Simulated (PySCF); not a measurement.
## NMR parameters of ZrCpI3

ZrCpI3, C5H5I3Zr, point group C1.

Geometry:
| atom | x (Å) | y (Å) | z (Å) |
| --- | --- | --- | --- |
| Zr1 | 0.031 | 0.004 | -1.314 |
| C2 | -1.225 | -0.090 | 0.824 |
| C3 | -0.475 | 1.112 | 0.861 |
| C4 | 0.898 | 0.767 | 0.885 |
| C5 | 0.996 | -0.649 | 0.883 |
| C6 | -0.316 | -1.178 | 0.852 |
| H7 | -2.311 | -0.166 | 0.774 |
| H8 | -0.882 | 2.121 | 0.857 |
| H9 | 1.734 | 1.465 | 0.889 |
| H10 | 1.921 | -1.224 | 0.889 |
| H11 | -0.582 | -2.233 | 0.837 |
| I12 | 2.565 | 0.003 | -2.315 |
| I13 | -1.176 | 2.173 | -2.436 |
| I14 | -1.197 | -2.151 | -2.443 |

GIAO calculations in PySCF on the PBE0-D3(BJ)/def2-SVP structure: isolated species, scalar relativity only through the core potential, equivalent atoms averaged; basis pcSseg-1 (def2-TZVP on I, def2-TZVP on Zr).

**Question.** Give the isotropic shieldings (ppm) with B3LYP, PBE0.

**Answer.** 
```tsv
atoms	environment	B3LYP	PBE0
C2/C3/C4/C5/C6	carbon bonded to 2 C, Zr, H	58.1	63.9
H7/H8/H9/H10/H11	hydrogen on a carbon bonded to 2 C, Zr	24.65	24.40
HOMO–LUMO gap (eV)	–	4.28	4.67
```

**Question.** And the chemical shifts, against references computed in the same way?

**Answer.** 
| atoms | nucleus, reference | B3LYP | PBE0 |
| --- | --- | --- | --- |
| C2/C3/C4/C5/C6 | 13C, TMS | 121.1 | 120.5 |
| H7/H8/H9/H10/H11 | 1H, TMS | 6.73 | 6.87 |

**Question.** Which part of the shielding of C2/C3/C4/C5/C6 depends on the functional?

**Answer.** Diamagnetic: B3LYP 251, PBE0 250 ppm; paramagnetic: B3LYP -193, PBE0 -186 ppm. The diamagnetic part, set mainly by inner electrons, hardly moves; the paramagnetic part goes with low-lying magnetically allowed excitations and carries the spread.

I, Zr is described by an effective core potential, so it has no shielding of its own here; spin–orbit effects on the atoms bonded to it, which can be large, are absent, and the values of these neighbours are rough.

Of two timed runs behind this (inputs of 14 atoms), the shorter took 5.2 min of wall time and the longer 6 min, on one thread of Intel Xeon at 2.5 GHz. The hosts were shared, so the times are rough.
